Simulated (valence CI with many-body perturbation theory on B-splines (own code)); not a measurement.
## E1 transitions of Cf XVII

Level of theory: valence CI with perturbative core correlation (CI+MBPT): four valence electrons over a frozen Dirac-Fock core [Xe] 4f14 5d10, a basis of 8 s, 8 p, 9 d, 9 f, 6 g, 3 h, 2 i functions for each j, with the one-electron correlation potential Σ1, the two-electron term Σ2, the three-electron term Σ3, Breit, model QED; selected CI, second order for the rest, scaled by the run's own slope (own B-spline code, finite nucleus).

No measured spectrum was set against this ion. As an estimate, terms of the open shell hold to a few per cent of their energy, and close levels can change places; configurations with another count of f electrons can be misplaced by thousands of cm⁻¹. Core correlation moves these levels by up to 22000 cm⁻¹, and in measured spectra 5 to 20 % of such shifts remained as error; rates that hang on mixing are uncertain with them.

Lines 101 to 150 of 221 in falling wavelength, among levels below 33.533 eV, chosen from the strongest by gf and those to the six lowest levels. Wavelengths and rates use the calculated energies, so an error of 2000 cm⁻¹ moves a line at 440.6 Å by 0.88 % and its rate by three times that or more. Electric multipoles are in the length gauge, E1 and E2 with the static RPA response of the core. Weak lines are less certain than strong ones. Lines between different terms over intervals too small for the method are left out, as are lines whose strength nearly cancels. Where a level lies close to another of its J and parity, the split of strength between their lines is uncertain. The highest levels of a list are the least certain.

Levels are named by their leading jj configuration (3d3/2^4 stands for four electrons in 3d with j = 3/2), which in mixed levels can hold well under half, so a name can repeat and another be missing. Letters in brackets count levels of one name in rising energy.

```
λ vac (Å)                           Upper                   Lower   A (s⁻¹)  S (a.u.)
    440.6      (5f5/2^2 6s 6p1/2) J=3 [a]      (5f5/2^2 6s^2) J=4  2.16e+09  6.37e-01
    440.6  (5f5/2 5f7/2 6s 6p1/2) J=4 [b]  (5f7/2 6s^2 6p1/2) J=3  1.26e+09  4.80e-01
    440.2      (5f5/2^2 6s 6p1/2) J=3 [b]      (5f5/2^2 6s^2) J=2  1.53e+09  4.50e-01
    439.9      (5f5/2^2 5f7/2 6s) J=5 [a]  (5f7/2 6s^2 6p1/2) J=4  3.79e+08  1.75e-01
    439.5      (5f5/2^2 5f7/2 6s) J=5 [c]  (5f5/2 5f7/2 6s^2) J=4  4.61e+08  2.13e-01
    439.1  (5f5/2 5f7/2 6s 6p1/2) J=4 [b]  (5f7/2 6s^2 6p1/2) J=4  6.52e+08  2.45e-01
    438.4                (5f5/2^3 6s) J=4  (5f5/2 6s^2 6p1/2) J=3  2.67e+06  9.98e-04
    437.7                (5f5/2^3 6s) J=5      (5f5/2^2 6s^2) J=4  1.00e+08  4.55e-02
    437.6      (5f5/2^2 6s 6p1/2) J=1 [a]  (5f5/2 6s^2 6p1/2) J=2  5.79e+08  7.18e-02
    437.5  (5f5/2 5f7/2 6s 6p1/2) J=4 [d]  (5f5/2 5f7/2 6s^2) J=3  7.85e+08  2.92e-01
    436.9  (5f5/2 5f7/2 6s 6p1/2) J=5 [b]  (5f5/2 5f7/2 6s^2) J=5  2.16e+09  9.79e-01
    436.4  (5f5/2 5f7/2 6s 6p1/2) J=2 [c]  (5f5/2 5f7/2 6s^2) J=3  8.24e+08  1.69e-01
    436.1      (5f5/2^2 6s 6p1/2) J=3 [a]  (5f5/2 6s^2 6p1/2) J=2  4.22e+06  1.21e-03
    436.1  (5f5/2 5f7/2 6s 6p1/2) J=4 [c]  (5f5/2 5f7/2 6s^2) J=5  1.16e+08  4.26e-02
    435.9  (5f5/2 5f7/2 6s 6p1/2) J=3 [a]      (5f5/2^2 6s^2) J=4  4.92e+06  1.41e-03
    435.3      (5f5/2^2 6s 6p1/2) J=4 [b]      (5f5/2^2 6s^2) J=4  2.08e+09  7.61e-01
    435.1          (5f5/2 6s 6p1/2^2) J=3  (5f5/2 6s^2 6p1/2) J=3  7.69e+08  2.19e-01
    434.8  (5f5/2 5f7/2 6s 6p1/2) J=4 [e]  (5f5/2 5f7/2 6s^2) J=3  3.22e+08  1.18e-01
    433.8      (5f5/2^2 5f7/2 6s) J=4 [b]  (5f5/2 5f7/2 6s^2) J=4  1.25e+08  4.53e-02
    432.5  (5f5/2 5f7/2 6s 6p1/2) J=5 [a]      (5f5/2^2 6s^2) J=4  7.04e+08  3.09e-01
    432.3  (5f5/2 5f7/2 6s 6p1/2) J=4 [a]      (5f5/2^2 6s^2) J=4  2.93e+07  1.05e-02
    431.6          (5f5/2 6s 6p1/2^2) J=2  (5f5/2 6s^2 6p1/2) J=3  1.20e+09  2.38e-01
    431.6  (5f5/2 5f7/2 6s 6p1/2) J=3 [a]  (5f5/2 6s^2 6p1/2) J=2  2.12e+08  5.89e-02
    430.9                (5f5/2^3 6s) J=1      (5f5/2^2 6s^2) J=2  5.15e+08  6.10e-02
    429.3      (5f5/2^2 5f7/2 6s) J=4 [a]  (5f5/2 5f7/2 6s^2) J=5  4.50e+08  1.58e-01
    429.3  (5f5/2 5f7/2 6s 6p1/2) J=4 [c]  (5f7/2 6s^2 6p1/2) J=4  8.96e+08  3.15e-01
    428.0  (5f5/2 5f7/2 6s 6p1/2) J=3 [b]  (5f7/2 6s^2 6p1/2) J=3  4.38e+08  1.19e-01
    427.7      (5f5/2^2 6s 6p1/2) J=2 [b]  (5f5/2 6s^2 6p1/2) J=2  4.44e+06  8.57e-04
    427.3      (5f5/2^2 6s 6p1/2) J=3 [a]  (5f5/2 6s^2 6p1/2) J=3  1.33e+08  3.59e-02
    427.2          (5f5/2^2 5f7/2 6s) J=2      (5f5/2^2 6s^2) J=2  2.40e+08  4.63e-02
    426.6  (5f5/2 5f7/2 6s 6p1/2) J=3 [b]  (5f7/2 6s^2 6p1/2) J=4  1.67e+09  4.48e-01
    426.1  (5f5/2 5f7/2 6s 6p1/2) J=2 [b]  (5f7/2 6s^2 6p1/2) J=3  8.01e+07  1.53e-02
    425.9  (5f5/2 5f7/2 6s 6p1/2) J=3 [d]  (5f5/2 5f7/2 6s^2) J=3  7.12e+07  1.90e-02
    425.2      (5f5/2^2 5f7/2 6s) J=4 [b]  (5f5/2 5f7/2 6s^2) J=3  4.43e+07  1.51e-02
    424.8  (5f5/2 5f7/2 6s 6p1/2) J=3 [b]      (5f5/2^2 6s^2) J=2  1.68e+06  4.45e-04
    424.6      (5f5/2^2 5f7/2 6s) J=5 [b]  (5f5/2 5f7/2 6s^2) J=5  2.24e+08  9.33e-02
    424.4  (5f5/2 5f7/2 6s 6p1/2) J=3 [c]  (5f7/2 6s^2 6p1/2) J=4  6.58e+08  1.74e-01
    424.3      (5f5/2 5f7/2 6s 6p1/2) J=1      (5f5/2^2 6s^2) J=2  5.06e+07  5.72e-03
    423.9      (5f5/2^2 5f7/2 6s) J=4 [a]  (5f7/2 6s^2 6p1/2) J=3  4.66e+08  1.58e-01
    423.0  (5f5/2 5f7/2 6s 6p1/2) J=2 [b]      (5f5/2^2 6s^2) J=2  8.26e+06  1.54e-03
    422.9  (5f5/2 5f7/2 6s 6p1/2) J=4 [d]  (5f5/2 5f7/2 6s^2) J=5  4.32e+08  1.45e-01
    422.9  (5f5/2 5f7/2 6s 6p1/2) J=3 [a]  (5f5/2 6s^2 6p1/2) J=3  4.69e+08  1.22e-01
    422.6      (5f5/2^2 5f7/2 6s) J=4 [a]  (5f7/2 6s^2 6p1/2) J=4  1.78e+08  5.96e-02
    422.6  (5f5/2 5f7/2 6s 6p1/2) J=3 [c]      (5f5/2^2 6s^2) J=2  2.66e+08  6.93e-02
    422.3      (5f5/2^2 6s 6p1/2) J=4 [b]  (5f5/2 6s^2 6p1/2) J=3  1.75e+07  5.85e-03
    420.7      (5f5/2^2 5f7/2 6s) J=3 [a]  (5f7/2 6s^2 6p1/2) J=3  4.22e+07  1.09e-02
    420.4  (5f5/2 5f7/2 6s 6p1/2) J=4 [e]  (5f5/2 5f7/2 6s^2) J=5  6.76e+08  2.23e-01
    419.5  (5f5/2 5f7/2 6s 6p1/2) J=4 [a]  (5f5/2 6s^2 6p1/2) J=3  1.14e+03  3.73e-07
    419.4      (5f5/2^2 5f7/2 6s) J=3 [a]  (5f7/2 6s^2 6p1/2) J=4  3.77e+06  9.62e-04
    419.3                (5f5/2^3 6s) J=2      (5f5/2^2 6s^2) J=2  6.34e+07  1.15e-02
```

The run behind this took 7.5 min on one thread of Intel Xeon at 2.3 GHz. The host was shared, so the time is rough.
